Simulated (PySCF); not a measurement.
# Telling isomers of C$_{3}$H$_{9}$NO$_{4}$Si apart by NMR

- NMR shieldings at PBE0/pcSseg-1/GIAO
- geometry: GFN2-xTB
- run in PySCF 2.14
- single conformer, averaged over atoms made equivalent by symmetry, fast rotation or ring inversion, relativity neglected, no solvent model

Chemical shifts δ = σref − σ; ¹H (31.72 ppm), ¹³C (186.93 ppm) against TMS, all at this level. Where no couplings were computed, multiplicities follow the n + 1 count of equivalent neighbours, and m marks all less simple cases (inequivalent or close neighbours, rings, F or P nearby). Shifts are as computed. Against solution values, carbons near 30 ppm lie about +3 ppm off and those near 130 ppm about +5 ppm. Of 1309 compounds with measured shifts, 239 miss one by over three times the rms of a fit or turn the order of signals round; such compounds aren't used in these exercises. OH and NH positions are gas-phase values without hydrogen bonding to other molecules.

(1) Tabulate the signals of `CN(C)[Si](O)(O)OC=O`, `CO[Si@](N)(O)OC(C)=O` and their relative energies.

(2) What is the quickest way to tell CN(C)[Si](O)(O)OC=O from CO[Si@](N)(O)OC(C)=O?

Results:

(1) 
```tsv
SMILES	carbon types	δC	δH	E rel. (kcal/mol)
CN(C)[Si](O)(O)OC=O	1×CH 2×CH3	165.9, 38.9	8.08 (s, 1H), 2.96 (br s, 2H), 2.66 (s, 6H)	8.3
CO[Si@](N)(O)OC(C)=O	1×C 2×CH3	179.5, 52.4, 24.1	3.94 (s, 3H), 3.08 (br s, 1H), 2.10 (s, 3H), 0.69 (br s, 2H)	0.0
```

Energies are electronic energies at PBE0/pcSseg-1 on these geometries, without zero-point or thermal terms, each for the one conformer computed, which needn't be the lowest.

(2) Count the carbon signals: 2 against 3. The first has a carbonyl carbon (CH) at 165.9 ppm, the second a carbonyl carbon (C) at 179.5 ppm. In the proton spectra the most deshielded non-exchanging signals are 8.08 (s, 1H) and 3.94 (s, 3H).

Timing: of two timed runs behind this (PBE0/pcSseg-1 NMR shielding; inputs of 18 atoms), the shorter took 65 s of wall time and the longer 69 s, on one thread of Arm Neoverse N1. The hosts were shared with other jobs, which can slow a run.
